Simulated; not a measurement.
C₃H₉N₆Ti⁺, that is Ti(fmdH)3 with one electron fewer, relaxed as a singlet with RKS r2SCAN-D4/def2-SVP, starting from the r2SCAN-D4/def2-SVP geometry of the neutral doublet. Force threshold 0.03 eV/Å.

The relaxation made no stability test and no search for a lower SCF solution.

Start:

Cartesian coordinates in Å:
```
Ti -0.208 0.005 -0.092
N 1.828 -0.599 -0.240
C 2.113 -0.045 0.929
N 1.080 0.538 1.517
H 2.590 -1.041 -0.740
H 3.128 -0.068 1.375
H 1.242 0.958 2.425
N -0.972 -1.324 -1.498
C -1.024 -2.291 -0.581
N -0.885 -1.893 0.667
H -1.039 -1.613 -2.468
H -1.124 -3.361 -0.862
H -0.763 -2.631 1.353
N -0.040 1.914 -1.073
C -1.040 2.335 -0.326
N -1.714 1.380 0.317
H 0.573 2.638 -1.435
H -1.279 3.412 -0.194
H -2.466 1.685 0.925
```

(1) Estimate the energy that the relaxation releases and the steps that it takes.

(2) Does the start keep its bonding and symmetry?

(3) Predict the relaxed structure.

Results:

(1) 10.3 kcal/mol, in 9 steps; 44 s on 4 threads of Arm Neoverse V2 on a shared host. The force fell under the threshold at step 6, but the optimiser went on. No frequencies were taken in this run, so the end may be a saddle point.

(2) By distances, no bond broke or formed. The bond that changes most is Ti1–N10, from 2.15 to 2.04 Å (atoms count from 1). Point group C2 at the start, D3 at the end, both within 0.05 Å.

(3) 
```
atom   x (Å)   y (Å)   z (Å)
 Ti1   0.000   0.000   0.002
  N2   1.976  -0.462  -0.237
  C3   2.254  -0.048   0.991
  N4   1.176   0.393   1.625
  H5   2.726  -0.765  -0.852
  H6   3.266  -0.066   1.434
  H7   1.243   0.682   2.597
  N8  -0.764  -1.184  -1.479
  C9  -1.127  -2.106  -0.598
 N10  -0.815  -1.760   0.644
 H11  -0.890  -1.356  -2.472
 H12  -1.631  -3.052  -0.866
 H13  -1.094  -2.353   1.420
 N14  -0.012   1.778  -1.005
 C15  -1.127   2.154  -0.394
 N16  -1.562   1.235   0.458
 H17   0.391   2.365  -1.730
 H18  -1.634   3.119  -0.574
 H19  -2.375   1.426   1.036
```
Bond lengths: 6 × C–N 1.33 Å; 6 × N–Ti 2.04 Å; 6 × H–N 1.02 Å; 3 × C–H 1.10 Å.
